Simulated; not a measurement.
One change: `B[C](=C)[AlH][CH3]` becomes `BC(=C)[SiH2][SiH3]`.

PBE0-D4/def2-TZVP geometries, multiplicity 1. Each molecule was computed in one conformer, which needn't be the lowest.

```tsv
property	`B[C](=C)[AlH][CH3]`
HOMO energy (PBE/def2-TZVPP) / eV	-6.25
size of the dipole moment (B3LYP/def2-TZVPP) / D	0.60
HOMO–LUMO gap (ωB97M-V/def2-TZVPP) / eV	9.49
HOMO–LUMO gap (PBE0/def2-TZVPP) / eV	5.29
HOMO energy (ωB97M-V/def2-TZVPP) / eV	-9.68
LUMO energy (PBE/def2-TZVPP) / eV	-3.19
```

(1) Give the same properties after the change, and the shifts. (Estimate.)

## Answers

(1) The program gave:
| property | `BC(=C)[SiH2][SiH3]` | shift |
| --- | --- | --- |
| HOMO energy (PBE/def2-TZVPP) / eV | -6.80 | -0.55 |
| size of the dipole moment (B3LYP/def2-TZVPP) / D | 1.31 | 0.71 |
| HOMO–LUMO gap (ωB97M-V/def2-TZVPP) / eV | 9.52 | 0.03 |
| HOMO–LUMO gap (PBE0/def2-TZVPP) / eV | 5.50 | 0.21 |
| HOMO energy (ωB97M-V/def2-TZVPP) / eV | -9.84 | -0.16 |
| LUMO energy (PBE/def2-TZVPP) / eV | -3.32 | -0.13 |

With PBE0 the HOMO falls by 0.35 eV and the LUMO falls by 0.14 eV, so the gap widens by about 0.21 eV. PBE moves the HOMO by -0.55 eV and ωB97M-V by -0.16 eV. Dipoles are sizes alone; their direction can turn.

B3LYP here is the variant with VWN-RPA as its local correlation; programs differ in this.

Wall-clock times of runs on species here (13 to 14 atoms): PBE0-D4/def2-TZVPP single point (2 runs), 2.9 to 5.5 s each; wB97M-V/def2-TZVPP single point (2 runs), 12 to 21 s each; PBE0-D4/def2-TZVP relaxation (2 runs), 31 to 49 s each. They ran on 4 threads of Arm Neoverse V1. The hosts were shared with other jobs. The program was a development build.
